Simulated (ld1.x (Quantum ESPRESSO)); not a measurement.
**Which setting gave this result? (At (Z = 85), TM)**

Base potential:

| Quantity | Value |
| --- | --- |
| Element | astatine (At) |
| Generator | ld1.x (Quantum ESPRESSO) 7.5 |
| Type | norm-conserving Troullier–Martins (Kleinman–Bylander form) |
| Functional | LDA (PZ) |
| Relativity | non-relativistic |
| Frozen core | [Xe] 4f14 5d10 |
| Valence charge | 7 |
| Reference configuration | 6s2 6p4 (charge +1) |
| Partial waves | 6p (bound): rc 2.35 bohr; 6d channel at 0.35 Ry: rc 1.85 bohr; 6s (bound): rc 1.95 bohr |
| Local potential | the s channel |
| Core correction | none |

Cutoffs, loose and tight: the cutoffs (Ry, on a coarse ladder) from which the occupation-weighted sum of valence levels, in a spherical-Bessel basis at the reference potential, stays within 10 and 1 mRy of its value at 400 Ry. They do not see the model core or the augmentation charge, which bear on the density cutoff. Test errors are all-electron minus pseudo excitation energies from the reference, over the configurations 6s2 6p5; 6s2 6p3; 6s2 6p2; 6s1 6p6; 6s2 6p1; 6s2 6p4.5; 6s2 6p5.3 (two spin-polarised tests are not counted in the largest error); variants that change the core or the reference have their own tests. The largest error is taken over the tests solved by every variant that gives reliable tests at all, those not shown here included: 6s1 6p6; 6s2 6p3; 6s2 6p4.5; 6s2 6p5; 6s2 6p5.3.

Only the s radius is moved (1 further runs of the sweep failed or gave no value and are left out):

| s radius (bohr) | cutoff, loose | cutoff, tight | bound ghosts | largest test error (meV) |
| --- | --- | --- | --- | --- |
| 1.56 | 55 Ry | 140 Ry | d | +14 |
| 1.84 | 25 Ry | 50 Ry | d | +10 |
| 2.02 | 25 Ry | 45 Ry | d | +10 |
| 2.36 | 25 Ry | 40 Ry | d | +11 |
| 2.94 | 15 Ry | 30 Ry | d | +22 |

One more run gave cutoff, loose: 18 Ry; cutoff, tight: 35 Ry; bound ghosts: d; largest test error (meV): +16. Which value of the s radius was used?

2.68 bohr. The tight cutoff moves one way along this sweep, from 140 Ry at 1.56 to 30 Ry at 2.94 bohr, which places the run between 2.36 and 2.94 bohr.

Timing: 7 timed runs behind this took 1.2 to 1.3 s of wall time each (median 1.3 s), on one thread (processor not recorded).
